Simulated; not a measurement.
Bh13+, 94 electrons, occupied as [Rn] 5f6 7s2 (not the ground configuration). All-electron calculation, Dirac Kohn-Sham, PBE, spin-unpolarised, spherical densities, point nucleus; open shells are shared between the two j in proportion to 2j + 1. Program: a radial shooting solver on a logarithmic mesh with Libxc functionals.

Unscreened Slater integrals over Kohn-Sham orbitals (hartree). Large and small components are both included.

\begin{tabular}{lr}
integral & value \\ \hline
F0(7s1/2,7s1/2) & 0.52981 \\
F0(7s1/2,6p3/2) & 0.60653 \\
G1(7s1/2,6p3/2) & 0.091854 \\
F0(7s1/2,5f7/2) & 0.65917 \\
G3(7s1/2,5f7/2) & 0.045348 \\
F0(7s1/2,5f5/2) & 0.66069 \\
G3(7s1/2,5f5/2) & 0.044560 \\
F0(6p3/2,6p3/2) & 0.78632 \\
F2(6p3/2,6p3/2) & 0.43313 \\
F0(6p3/2,5f7/2) & 0.91174 \\
F2(6p3/2,5f7/2) & 0.37800 \\
G2(6p3/2,5f7/2) & 0.15784 \\
G4(6p3/2,5f7/2) & 0.13390 \\
F0(6p3/2,5f5/2) & 0.91508 \\
F2(6p3/2,5f5/2) & 0.37400 \\
G2(6p3/2,5f5/2) & 0.15071 \\
G4(6p3/2,5f5/2) & 0.12894 \\
F0(5f7/2,5f7/2) & 1.2320 \\
F2(5f7/2,5f7/2) & 0.63754 \\
F4(5f7/2,5f7/2) & 0.42990 \\
F6(5f7/2,5f7/2) & 0.32158 \\
F0(5f7/2,5f5/2) & 1.2420 \\
F2(5f7/2,5f5/2) & 0.64211 \\
F4(5f7/2,5f5/2) & 0.43286 \\
G2(5f7/2,5f5/2) & 0.64027 \\
G4(5f7/2,5f5/2) & 0.43181 \\
G6(5f7/2,5f5/2) & 0.32302 \\
F0(5f5/2,5f5/2) & 1.2523 \\
F2(5f5/2,5f5/2) & 0.64722 \\
F4(5f5/2,5f5/2) & 0.43634 \\
\end{tabular}

Time and hardware: the calculation behind this took 0.28 s of wall time on one thread (processor not recorded).
